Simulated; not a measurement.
**Nudged elastic band run: C₂H₉BO**

Input file:

```yaml
crystal:
  periodic: [false, false, false]
  atoms:
    - { symbol: B, position_ang: [0.032674, 0.020472, 0.106529] }
    - { symbol: H, position_ang: [0.03148, -0.569355, 1.174263] }
    - { symbol: C, position_ang: [1.384826, -0.095038, -0.729421] }
    - { symbol: H, position_ang: [1.47611, -1.122548, -1.102376] }
    - { symbol: H, position_ang: [1.406995, 0.56436, -1.605001] }
    - { symbol: H, position_ang: [2.292644, 0.091672, -0.140733] }
    - { symbol: C, position_ang: [-1.349081, -0.000846, -0.685163] }
    - { symbol: H, position_ang: [-1.523159, -1.018804, -1.055559] }
    - { symbol: H, position_ang: [-2.221409, 0.248676, -0.067398] }
    - { symbol: H, position_ang: [-1.352024, 0.661935, -1.558389] }
    - { symbol: O, position_ang: [0.104367, 1.706617, 0.705863] }
    - { symbol: H, position_ang: [0.920383, 1.809659, 1.198201] }
    - { symbol: H, position_ang: [-0.611204, 1.833698, 1.330684] }
basis:
  gaussian: { orbitals: def2-SVP }
hamiltonian:
  xc: { name: BHLYP }
neb:
  order_check: false
  images: 7
  f_tol: 0.05
  max_iterations: 60
  final_atoms:
    - { symbol: B, position_ang: [0.19344335, 0.26908541, -0.46928064] }
    - { symbol: H, position_ang: [-1.14101198, 1.60588314, 3.65609983] }
    - { symbol: C, position_ang: [1.52853706, -0.01863324, -1.26149818] }
    - { symbol: H, position_ang: [1.53041551, -1.03353793, -1.67295274] }
    - { symbol: H, position_ang: [1.58695162, 0.65577744, -2.12492409] }
    - { symbol: H, position_ang: [2.44359135, 0.11405602, -0.67477245] }
    - { symbol: C, position_ang: [-1.21769457, -0.08594203, -1.06494886] }
    - { symbol: H, position_ang: [-1.39139578, -1.16243057, -0.93443209] }
    - { symbol: H, position_ang: [-2.03068142, 0.44055374, -0.55927701] }
    - { symbol: H, position_ang: [-1.27896956, 0.10536623, -2.14070098] }
    - { symbol: O, position_ang: [0.21950603, 0.82643902, 0.76581716] }
    - { symbol: H, position_ang: [1.09642011, 1.00012293, 1.09926653] }
    - { symbol: H, position_ang: [-0.94650971, 1.41375785, 2.95310352] }
  initial_path:
    images:
      - { positions_ang: [[0.032674, 0.020472, 0.106529], [0.03148, -0.569355, 1.174263], [1.384826, -0.095038, -0.729421], [1.47611, -1.122548, -1.102376], [1.406995, 0.56436, -1.605001], [2.292644, 0.091672, -0.140733], [-1.349081, -0.000846, -0.685163], [-1.523159, -1.018804, -1.055559], [-2.221409, 0.248676, -0.067398], [-1.352024, 0.661935, -1.558389], [0.104367, 1.706617, 0.705863], [0.920383, 1.809659, 1.198201], [-0.611204, 1.833698, 1.330684]] }
      - { positions_ang: [[0.02383167, 0.0144737, 0.07819081], [0.02398416, -0.43628388, 1.26389851], [1.38378234, -0.07127618, -0.74974228], [1.5318855, -1.10328297, -1.07793111], [1.36690247, 0.5559013, -1.64785491], [2.25879565, 0.19808969, -0.15795099], [-1.35941007, 0.00631669, -0.71451118], [-1.63220255, -0.98955347, -0.93967126], [-2.16227055, 0.41317168, -0.16962672], [-1.31180887, 0.52153114, -1.64181198], [0.101207, 1.68108715, 0.67121943], [0.81359095, 1.75936486, 1.27217727], [-0.4456857, 1.58095828, 1.3851144]] }
      - { positions_ang: [[0.01498934, 0.0084754, 0.04985262], [0.01648831, -0.30321276, 1.35353403], [1.38273867, -0.04751436, -0.77006357], [1.58766101, -1.08401794, -1.05348623], [1.32680995, 0.54744259, -1.69070882], [2.2249473, 0.30450739, -0.17516897], [-1.36973914, 0.01347939, -0.74385936], [-1.74124609, -0.96030294, -0.82378352], [-2.1031321, 0.57766736, -0.27185543], [-1.27159374, 0.38112728, -1.72523495], [0.098047, 1.6555573, 0.63657587], [0.70679889, 1.70907073, 1.34615353], [-0.2801674, 1.32821856, 1.4395448]] }
      - { positions_ang: [[0.006147, 0.0024771, 0.02151443], [0.00899247, -0.17014164, 1.44316954], [1.38169501, -0.02375255, -0.79038485], [1.64343651, -1.06475291, -1.02904134], [1.28671742, 0.53898389, -1.73356273], [2.19109895, 0.41092508, -0.19238696], [-1.3800682, 0.02064208, -0.77320754], [-1.85028964, -0.93105241, -0.70789578], [-2.04399366, 0.74216304, -0.37408415], [-1.23137861, 0.24072343, -1.80865793], [0.094887, 1.63002745, 0.6019323], [0.60000684, 1.65877659, 1.4201298], [-0.11464909, 1.07547884, 1.49397521]] }
      - { positions_ang: [[-0.00269533, -0.0035212, -0.00682376], [0.00149662, -0.03707052, 1.53280505], [1.38065134, 9.27e-06, -0.81070614], [1.69921202, -1.04548788, -1.00459645], [1.2466249, 0.53052519, -1.77641665], [2.1572506, 0.51734277, -0.20960494], [-1.39039727, 0.02780477, -0.80255572], [-1.95933318, -0.90180188, -0.59200804], [-1.98485521, 0.90665872, -0.47631287], [-1.19116347, 0.10031957, -1.8920809], [0.091727, 1.60449761, 0.56728873], [0.49321478, 1.60848246, 1.49410607], [0.05086921, 0.82273912, 1.54840561]] }
      - { positions_ang: [[0.04633934, 0.06463045, -0.12243798], [-0.28413053, 0.37366789, 2.06362875], [1.41762277, -0.00465136, -0.92340415], [1.65701289, -1.04250039, -1.17168552], [1.33170658, 0.56183825, -1.86354351], [2.22883579, 0.41652109, -0.32589682], [-1.3472216, -0.00063193, -0.86815401], [-1.81734883, -0.96695905, -0.67761405], [-1.99631176, 0.79013247, -0.4970539], [-1.213115, 0.10158123, -1.95423592], [0.12367176, 1.40998296, 0.61692084], [0.64401611, 1.45639258, 1.39539619], [-0.19847552, 0.9704938, 1.89958008]] }
      - { positions_ang: [[0.09537401, 0.13278211, -0.2380522], [-0.56975768, 0.78440631, 2.59445244], [1.4545942, -0.00931199, -1.03610216], [1.61481376, -1.0395129, -1.3387746], [1.41678826, 0.59315132, -1.95067037], [2.30042097, 0.3156994, -0.44218869], [-1.30404592, -0.02906863, -0.93375229], [-1.67536448, -1.03211623, -0.76322006], [-2.00776832, 0.67360623, -0.51779494], [-1.23506652, 0.1028429, -2.01639094], [0.15561652, 1.21546831, 0.66655295], [0.79481744, 1.3043027, 1.2966863], [-0.44782025, 1.11824849, 2.25075456]] }
      - { positions_ang: [[0.14440868, 0.20093376, -0.35366642], [-0.85538483, 1.19514473, 3.12527614], [1.49156563, -0.01397262, -1.14880017], [1.57261464, -1.03652542, -1.50586367], [1.50186994, 0.62446438, -2.03779723], [2.37200616, 0.21487771, -0.55848057], [-1.26087024, -0.05750533, -0.99935058], [-1.53338013, -1.0972734, -0.84882608], [-2.01922487, 0.55707998, -0.53853597], [-1.25701804, 0.10410456, -2.07854596], [0.18756127, 1.02095367, 0.71618505], [0.94561877, 1.15221281, 1.19797642], [-0.69716498, 1.26600317, 2.60192904]] }
      - { positions_ang: [[0.19344335, 0.26908541, -0.46928064], [-1.14101198, 1.60588314, 3.65609983], [1.52853706, -0.01863324, -1.26149818], [1.53041551, -1.03353793, -1.67295274], [1.58695162, 0.65577744, -2.12492409], [2.44359135, 0.11405602, -0.67477245], [-1.21769457, -0.08594203, -1.06494886], [-1.39139578, -1.16243057, -0.93443209], [-2.03068142, 0.44055374, -0.55927701], [-1.27896956, 0.10536623, -2.14070098], [0.21950603, 0.82643902, 0.76581716], [1.09642011, 1.00012293, 1.09926653], [-0.94650971, 1.41375785, 2.95310352]] }
```

Launched with:

```bash
$ dft run input.yaml --threads 2 --pin off --max-ram 3072MiB --backend cpu --events-out ev --progress --plain --runs-dir out
```

Output, in part (warnings, iteration lines, the closing report on the highest movable image, with atoms numbered from 0):

```
NEB end point (image 0): max|allowed force component| = 1.069e-2 eV/Å (the criterion of neb.relax_end_points is 1.000e-2)
NEB end point (image 8): max|allowed force component| = 2.867e-2 eV/Å (the criterion of neb.relax_end_points is 1.000e-2)
NEB iter   1: max|band force component| = 1.769e1 eV/Å  barrier→ = 4.8499 eV  barrier← = 5.9028 eV  Δτ_max = 0.2000 Å  (238 SCF iters)
NEB iter   2: max|band force component| = 3.966e0 eV/Å  barrier→ = 2.9489 eV  barrier← = 4.0018 eV  Δτ_max = 0.2000 Å  (211 SCF iters)
NEB iter   3: max|band force component| = 2.961e0 eV/Å  barrier→ = 1.5710 eV  barrier← = 2.6239 eV  Δτ_max = 0.2000 Å  (208 SCF iters)
NEB iter   4: max|band force component| = 2.684e0 eV/Å  barrier→ = 1.8414 eV  barrier← = 2.8943 eV  Δτ_max = 0.1964 Å  (208 SCF iters)
NEB iter   5: max|band force component| = 3.480e0 eV/Å  barrier→ = 2.0611 eV  barrier← = 3.1140 eV  Δτ_max = 0.1001 Å  (202 SCF iters)
NEB iter   6: max|band force component| = 2.273e0 eV/Å  barrier→ = 1.6580 eV  barrier← = 2.7109 eV  Δτ_max = 0.1001 Å  (203 SCF iters)
NEB iter   7: max|band force component| = 3.575e0 eV/Å  barrier→ = 1.2704 eV  barrier← = 2.3234 eV  Δτ_max = 0.0501 Å  (202 SCF iters)
NEB iter   8: max|band force component| = 3.059e0 eV/Å  barrier→ = 0.9663 eV  barrier← = 2.0192 eV  Δτ_max = 0.0506 Å  (203 SCF iters)
NEB iter   9: max|band force component| = 2.320e0 eV/Å  barrier→ = 0.7156 eV  barrier← = 1.7685 eV  Δτ_max = 0.1007 Å  (201 SCF iters)
NEB iter  10: max|band force component| = 1.301e0 eV/Å  barrier→ = 0.4910 eV  barrier← = 1.5439 eV  Δτ_max = 0.1993 Å  (201 SCF iters)
NEB iter  11: max|band force component| = 4.878e0 eV/Å  barrier→ = 0.4699 eV  barrier← = 1.5228 eV  Δτ_max = 0.1021 Å  (210 SCF iters)
NEB iter  12: max|band force component| = 9.402e-1 eV/Å  barrier→ = 0.4438 eV  barrier← = 1.4968 eV  Δτ_max = 0.1993 Å  (208 SCF iters)
NEB iter  13: max|band force component| = 7.993e-1 eV/Å  barrier→ = 0.3164 eV  barrier← = 1.3694 eV  Δτ_max = 0.1987 Å  (209 SCF iters)
NEB iter  14: max|band force component| = 6.504e-1 eV/Å  barrier→ = 0.2295 eV  barrier← = 1.2825 eV  Δτ_max = 0.1964 Å  (204 SCF iters)
NEB iter  15: max|band force component| = 1.668e0 eV/Å  barrier→ = 0.1992 eV  barrier← = 1.2521 eV  Δτ_max = 0.1002 Å  (198 SCF iters)
NEB iter  16: max|band force component| = 3.282e-1 eV/Å  barrier→ = 0.1755 eV  barrier← = 1.2284 eV  CI = image 2  Δτ_max = 0.1985 Å  (203 SCF iters)
NEB iter  17: max|band force component| = 1.723e0 eV/Å  barrier→ = 0.3135 eV  barrier← = 1.3664 eV  CI = image 2  Δτ_max = 0.0994 Å  (200 SCF iters)
NEB iter  18: max|band force component| = 2.323e0 eV/Å  barrier→ = 0.4097 eV  barrier← = 1.4626 eV  CI = image 2  Δτ_max = 0.1983 Å  (188 SCF iters)
NEB iter  19: max|band force component| = 2.800e0 eV/Å  barrier→ = 0.4611 eV  barrier← = 1.5140 eV  CI = image 2  Δτ_max = 0.1983 Å  (196 SCF iters)
NEB iter  20: max|band force component| = 3.053e0 eV/Å  barrier→ = 0.4747 eV  barrier← = 1.5276 eV  CI = image 2  Δτ_max = 0.1984 Å  (195 SCF iters)
NEB iter  21: max|band force component| = 3.208e0 eV/Å  barrier→ = 0.4922 eV  barrier← = 1.5452 eV  CI = image 2  Δτ_max = 0.1980 Å  (196 SCF iters)
NEB iter  22: max|band force component| = 3.301e0 eV/Å  barrier→ = 0.5375 eV  barrier← = 1.5904 eV  CI = image 2  Δτ_max = 0.1992 Å  (194 SCF iters)
NEB iter  23: max|band force component| = 3.387e0 eV/Å  barrier→ = 0.6555 eV  barrier← = 1.7084 eV  CI = image 2  Δτ_max = 0.1978 Å  (208 SCF iters)
NEB iter  24: max|band force component| = 3.046e0 eV/Å  barrier→ = 1.2703 eV  barrier← = 2.3232 eV  CI = image 2  Δτ_max = 0.2000 Å  (210 SCF iters)
NEB iter  25: max|band force component| = 2.077e0 eV/Å  barrier→ = 1.3285 eV  barrier← = 2.3814 eV  CI = image 2  Δτ_max = 0.1873 Å  (192 SCF iters)
NEB iter  26: max|band force component| = 1.216e0 eV/Å  barrier→ = 1.1083 eV  barrier← = 2.1613 eV  CI = image 2  Δτ_max = 0.2000 Å  (200 SCF iters)
NEB iter  27: max|band force component| = 7.532e-1 eV/Å  barrier→ = 1.0595 eV  barrier← = 2.1124 eV  CI = image 2  Δτ_max = 0.2000 Å  (202 SCF iters)
NEB iter  28: max|band force component| = 3.923e-1 eV/Å  barrier→ = 1.0431 eV  barrier← = 2.0960 eV  CI = image 2  Δτ_max = 0.1923 Å  (201 SCF iters)
NEB iter  29: max|band force component| = 3.140e-1 eV/Å  barrier→ = 1.0366 eV  barrier← = 2.0895 eV  CI = image 2  Δτ_max = 0.1990 Å  (188 SCF iters)
NEB iter  30: max|band force component| = 3.045e-1 eV/Å  barrier→ = 1.0280 eV  barrier← = 2.0809 eV  CI = image 2  Δτ_max = 0.1987 Å  (192 SCF iters)
NEB iter  31: max|band force component| = 2.871e-1 eV/Å  barrier→ = 1.0274 eV  barrier← = 2.0803 eV  CI = image 2  Δτ_max = 0.1983 Å  (187 SCF iters)
NEB iter  32: max|band force component| = 3.500e-1 eV/Å  barrier→ = 1.0271 eV  barrier← = 2.0800 eV  CI = image 2  Δτ_max = 0.1003 Å  (187 SCF iters)
NEB iter  33: max|band force component| = 2.968e-1 eV/Å  barrier→ = 1.0270 eV  barrier← = 2.0799 eV  CI = image 2  Δτ_max = 0.0993 Å  (181 SCF iters)
NEB iter  34: max|band force component| = 1.932e-1 eV/Å  barrier→ = 1.0270 eV  barrier← = 2.0799 eV  CI = image 2  Δτ_max = 0.1000 Å  (178 SCF iters)
NEB iter  35: max|band force component| = 2.115e-1 eV/Å  barrier→ = 1.0270 eV  barrier← = 2.0799 eV  CI = image 2  Δτ_max = 0.0501 Å  (183 SCF iters)
NEB iter  36: max|band force component| = 8.761e-2 eV/Å  barrier→ = 1.0270 eV  barrier← = 2.0799 eV  CI = image 2  Δτ_max = 0.1001 Å  (181 SCF iters)
NEB iter  37: max|band force component| = 5.950e-2 eV/Å  barrier→ = 1.0270 eV  barrier← = 2.0799 eV  CI = image 2  Δτ_max = 0.1993 Å  (179 SCF iters)
NEB iter  38: max|band force component| = 6.988e-2 eV/Å  barrier→ = 1.0269 eV  barrier← = 2.0799 eV  CI = image 2  Δτ_max = 0.0422 Å  (175 SCF iters)
NEB iter  39: max|band force component| = 5.690e-2 eV/Å  barrier→ = 1.0269 eV  barrier← = 2.0798 eV  CI = image 2  Δτ_max = 0.0402 Å  (171 SCF iters)
NEB iter  40: max|band force component| = 4.046e-2 eV/Å  barrier→ = 1.0268 eV  barrier← = 2.0798 eV  CI = image 2  Δτ_max = 0.0000 Å  (356 SCF iters)
Total energy: -4936.81321237 eV, -181.4245392626 hartree
Atom 0 at    -0.016080     0.261886     0.022383 Å, force    -0.003848     0.029845     0.004135 eV/Å
Atom 1 at     0.045950    -0.628824     1.075906 Å, force    -0.000253    -0.005457     0.021011 eV/Å
Atom 2 at     1.380069     0.226398    -0.728581 Å, force     0.000024    -0.000160    -0.000894 eV/Å
Atom 3 at     1.526424    -0.723391    -1.252521 Å, force    -0.000018     0.001064     0.000441 eV/Å
Atom 4 at     1.409476     1.015821    -1.490156 Å, force     0.000297     0.000913     0.000163 eV/Å
Atom 5 at     2.244201     0.369569    -0.069708 Å, force    -0.000510     0.001415     0.001088 eV/Å
Atom 6 at    -1.374434     0.012225    -0.743647 Å, force     0.000087    -0.003552    -0.001355 eV/Å
Atom 7 at    -2.246592     0.047173    -0.084697 Å, force    -0.001862     0.001950    -0.001719 eV/Å
Atom 8 at    -1.508555     0.789000    -1.506298 Å, force     0.000328    -0.001151    -0.001372 eV/Å
Atom 9 at    -1.377969    -0.953178    -1.259997 Å, force    -0.001827    -0.000564     0.001330 eV/Å
Atom 10 at    -0.149368     1.475011     1.033109 Å, force     0.003680     0.032414    -0.023359 eV/Å
Atom 11 at     0.688134     1.927370     1.126412 Å, force    -0.000747     0.002367    -0.002240 eV/Å
Atom 12 at    -0.028654     0.311437     1.449295 Å, force     0.004649    -0.059085     0.002771 eV/Å
Dipole moment:     0.301803     0.084865     0.186786 e Å
```

The forces met the threshold. Neighbouring images differ by up to 2.0 eV, so the band resolves the path poorly. A vibrational analysis at the climbing image gives one clearly imaginary mode, 1522i cm⁻¹: a first-order saddle point. The orbitals stay closed-shell, which can raise the energy where a bond breaks towards radicals; this wasn't checked here.

Final band (atoms are numbered from 1 in the order of the input):

```tsv
image	path coordinate (Å)	energy (eV)	B1–H2 (Å)	O11–H13 (Å)	H2–H13 (Å)
0	0.00	0.00	1.22	0.96	2.49
1	2.96	0.10	1.21	0.96	3.14
2	5.93	1.03	1.38	1.24	1.01
3	7.34	-0.93	2.65	2.42	0.75
4	8.75	-1.03	3.57	2.65	0.75
5	10.17	-1.03	4.03	2.61	0.75
6	11.58	-1.04	4.08	2.64	0.75
7	13.00	-1.05	4.37	2.57	0.75
8	14.41	-1.05	4.54	2.55	0.75
```

Time of the run: 8.3 min on 2 threads of Arm Neoverse V2, with other jobs on the host, peak memory 0.21 GiB.
